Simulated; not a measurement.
PBE against PBE0 for TiFCl3, multiplicity 1. Each level is taken at its own relaxed geometries (where no basis is named, def2-TZVP; DFT functionals carry a dispersion term only where D3 is named).

The structure compared is the lowest at PBE0 among those that both levels reach and that pass the checks made (modes over 15 cm⁻¹, clear bonding, no singlet with degenerate open orbitals and, where defined, T1 under 0.022 for singlets or 0.03 for open shells and <S²> within 0.1 of the pure value). Its geometry at PBE0:

```xyz
5

Ti     0.0000     0.0000     0.0822
F      0.0000     0.0000     1.8136
Cl     2.0459     0.0000    -0.6319
Cl    -1.0230     1.7717    -0.6319
Cl    -1.0230    -1.7717    -0.6319
```
Charge 0, spin multiplicity 1.

```
quantity                                                                                           PBE   PBE0  PBE − PBE0
-----------------------------------------------------------------------------------------------  -----  -----  ----------
C2v saddle (square planar, trans Cl/Cl, Cl/F; mode on F atoms) above the C3v minimum (kcal/mol)   53.0   55.3        -2.4
mean Cl–Ti bond (Å)                                                                              2.185  2.167      +0.018
mean F–Ti bond (Å)                                                                               1.753  1.731      +0.022
highest mode (cm⁻¹)                                                                                750    790         -40
harmonic zero-point energy (kcal/mol)                                                             4.06   4.25       -0.19
```

Energy differences are electronic, without zero-point terms. The ab initio and DFT runs are restricted. Only some starts were tried; other isomers or loose complexes may lie lower. Modes are matched by rank, not by symmetry. 

PBE0 is itself an approximate functional, so these are differences between two approximations. Differences are taken before rounding.
Like structures have the same bonds, angles within 12° and torsions within 30°; open shells and d-metal species must also agree within 0.045 Å and 12 % in the top mode, and such a diatomic may not be both longer by over 0.015 Å and stiffer by over 3 % at one level, to screen out the grossest mismatches of electronic state.
Bonds are judged by distance (1.2 times the sum of covalent radii, 1.32 for bridging hydrogen, 1.5 where pieces are held stiffly; atoms across a flat four-ring of two O, N, S or halogen bridges, and doubly bridged s-block atoms, are not joined).
